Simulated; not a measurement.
Results of a calculation; reference values are marked as such.
All-electron atom: Am XXVI in [Xe] 4f14 5d2. Code: a radial shooting solver on a logarithmic mesh with Libxc functionals. Model: Dirac Kohn-Sham, PBE, spin-unpolarised, spherical densities, point nucleus; open shells are shared between the two j in proportion to 2j + 1.

Normalised radial functions P(r) = r R(r) (large component), r in bohr:

r	4f5/2	5p1/2
0.0008982	0.0000	0.0314
0.001029	0.0000	0.0353
0.001179	0.0000	0.0398
0.00134	0.0000	0.0446
0.001535	0.0000	0.0505
0.001745	0.0000	0.0568
0.001999	0.0000	0.0645
0.002272	0.0000	0.0729
0.002603	0.0000	0.0831
0.002982	0.0000	0.0950
0.003389	0.0000	0.1078
0.003883	0.0000	0.1235
0.004413	0.0000	0.1404
0.005056	0.0001	0.1609
0.005793	0.0001	0.1843
0.006584	0.0001	0.2090
0.007543	0.0002	0.2382
0.008573	0.0003	0.2684
0.009822	0.0005	0.3029
0.01125	0.0008	0.3392
0.01279	0.0013	0.3739
0.01465	0.0021	0.4093
0.01665	0.0032	0.4390
0.01908	0.0051	0.4632
0.02169	0.0078	0.4749
0.02484	0.0123	0.4707
0.02846	0.0191	0.4433
0.03235	0.0288	0.3913
0.03706	0.0439	0.3037
0.04212	0.0648	0.1890
0.04826	0.0966	0.0352
0.05529	0.1420	-0.1431
0.06284	0.2008	-0.3186
0.072	0.2848	-0.4897
0.08183	0.3882	-0.6087
0.09375	0.5272	-0.6581
0.1066	0.6865	-0.6062
0.1221	0.8836	-0.4322
0.1399	1.1015	-0.1449
0.159	1.3130	0.1929
0.1821	1.5250	0.5555
0.207	1.6911	0.8202
0.2371	1.8075	0.9350
0.2717	1.8406	0.8191
0.3088	1.7852	0.4932
0.3538	1.6365	-0.0278
0.4021	1.4266	-0.5838
0.4606	1.1562	-1.1135
0.5278	0.8710	-1.4619
0.5998	0.6191	-1.5633
0.6872	0.3936	-1.4358
0.781	0.2331	-1.1581
0.8948	0.1186	-0.7990
1.017	0.0553	-0.4899
1.165	0.0211	-0.2483
1.335	0.0067	-0.1048
1.517	0.0019	-0.0386
1.738	0.0004	-0.0106
1.976	0.0001	-0.0025
2.263	0.0000	-0.0004

4f5/2: eigenvalue -1057.4 eV, 0 radial nodes, <r> = 0.325 bohr, 90 % of the charge inside 0.499 bohr. 5p1/2: eigenvalue -855.00 eV, 3 radial nodes at r = 0.0496, 0.148, 0.351 bohr, <r> = 0.613 bohr, 90 % of the charge inside 0.862 bohr.

Time and hardware: the calculation behind this took 0.18 s of wall time on one thread (processor not recorded).
